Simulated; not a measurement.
Reactions of `[SiH3][O][Ga]([Cl])[Cl]`.

Gas-phase electronic energies from the program, PBE0-D4/def2-TZVP geometries. CCSD(T)/CBS is the MP2 limit (def2-TZVPP, def2-QZVPP) plus CCSD(T) − MP2 in def2-TZVPP, frozen cores. This one scheme is used for every species. Functionals use def2-TZVPP. For As, Ga, Ge outer-core shells are correlated without core-valence functions, which leaves a few kJ/mol of doubt a bond. Scalar relativity is left out up to krypton. Each species was taken in one conformer, which may not be the lowest.

```csv
reaction,ωB97X-V (kJ/mol),r2SCAN-D4 (kJ/mol),CCSD(T)/CBS(def2) (kJ/mol)
`[SiH3][O][Ga]([Cl])[Cl]` + NH₃ → `[NH2][Ga]([Cl])[Cl]` + silanol,23,24,22
`[SiH3][O][Ga]([Cl])[Cl]` + `CO[AsH2]` → `CO[AsH][SiH3]` + `[OH][Ga]([Cl])[Cl]`,82,75,81
`[SiH3][O][Ga]([Cl])[Cl]` + CH₃OH → `CO[SiH3]` + `[OH][Ga]([Cl])[Cl]`,9,7,11
`[SiH3][O][Ga]([Cl])[Cl]` + `[NH2][Ge][OH]` → `[NH2][Ga]([Cl])[O][SiH3]` + `[OH][Ge][Cl]`,-6,-6,-8
`[SiH3][O][Ga]([Cl])[Cl]` + CH₄ → `[CH3][Ga]([Cl])[Cl]` + silanol,67,67,64
`[SiH3][O][Ga]([Cl])[Cl]` + `C[SiH2]N` → `C[SiH2]N[SiH3]` + `[OH][Ga]([Cl])[Cl]`,41,39,41
`[SiH3][O][Ga]([Cl])[Cl]` + H₂O → `[OH][Ga]([Cl])[Cl]` + silanol,11,9,16
`[SiH3][O][Ga]([Cl])[Cl]` + `OB(S)S` → `[SiH3]OB(S)S` + `[OH][Ga]([Cl])[Cl]`,9,8,8
`[SiH3][O][Ga]([Cl])[Cl]` + `O[Si](O)(F)O[SiH3]` → `O[Si](F)(O[SiH3])O[SiH3]` + `[OH][Ga]([Cl])[Cl]`,-6,-7,-6
`[SiH3][O][Ga]([Cl])[Cl]` + `NB(O)O` → `[OH][Ga]([Cl])[Cl]` + `NB(O)O[SiH3]`,6,5,7
```

Largest T1 diagnostic: 0.014, for `[NH2][Ge][OH]`.

Wall times of runs on species here (3 to 14 atoms): PBE0-D4/def2-TZVPP single point (23 runs), 0.2 to 10 s each on 2 to 4 threads, plus one NVIDIA H100 GPU for one of the runs; PBE0-D4/def2-TZVP vibrational analysis (20 runs), 0.8 s to 13 min each on 2 to 4 threads, plus one NVIDIA H100 GPU for one of the runs. They ran on various AMD EPYC, Arm Neoverse and Intel Xeon processors (where recorded). Some hosts and some GPUs were shared, and the program was a development build.
